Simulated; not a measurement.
All-electron atom: Ag2+ in [Kr] 4d9.

Method: Dirac Kohn-Sham, OLYP, spin-unpolarised, spherical densities, finite nucleus; open shells fill j = l - 1/2 first; Fermi nuclear charge, rms radius 4.5454 fm; computed with a radial shooting solver on a logarithmic mesh with Libxc functionals.

Energy parts (hartree):
total: -5318.19002
kinetic: 5565.48687
electron-nucleus: -12860.34864
Hartree: 2127.73238
exchange-correlation: -151.06062

Orbitals (lengths in bohr, moments of r in powers of bohr; r(max) is where P^2 peaks; r(90%) holds 90 % of the orbital's charge):
orbital,occ.,eigenvalue (hartree),<r^2>,r(max),r(90%),<1/r>
1s1/2,2,-931.0273,0.001309,0.02016,0.0558,49.43
2s1/2,2,-137.8815,0.02140,0.1141,0.208,11.39
2p1/2,2,-128.2103,0.01599,0.08819,0.187,11.37
2p3/2,4,-121.7689,0.01732,0.09245,0.194,10.68
3s1/2,2,-25.97781,0.1551,0.3328,0.542,3.986
3p1/2,2,-22.13008,0.1505,0.3192,0.542,3.892
3p3/2,4,-20.99115,0.1595,0.3291,0.558,3.725
3d3/2,4,-14.18618,0.1404,0.2718,0.543,3.562
3d5/2,6,-13.95624,0.1432,0.2747,0.548,3.519
4s1/2,2,-4.32348,0.9374,0.8220,1.32,1.523
4p1/2,2,-3.10922,1.085,0.8589,1.44,1.403
4p3/2,4,-2.92063,1.154,0.8837,1.48,1.350
4d3/2,4,-1.07641,2.005,1.018,2.04,1.036
4d5/2,5,-1.05352,2.058,1.028,2.06,1.023
5s1/2,0,-0.75971,7.618,2.239,3.80,0.4937
5p1/2,0,-0.54645,10.92,2.748,4.54,0.4031
5p3/2,0,-0.53190,11.45,2.838,4.63,0.3915

The highest occupied level is 4d5/2 at -28.668 eV. Summed over all electrons, <r^2> = 29.78 bohr^2, which gives a Langevin (diamagnetic) susceptibility term of -23.6 x 10^-6 cm^3/mol.

Run time: the run behind this needed 0.1 s on one thread (processor not recorded).
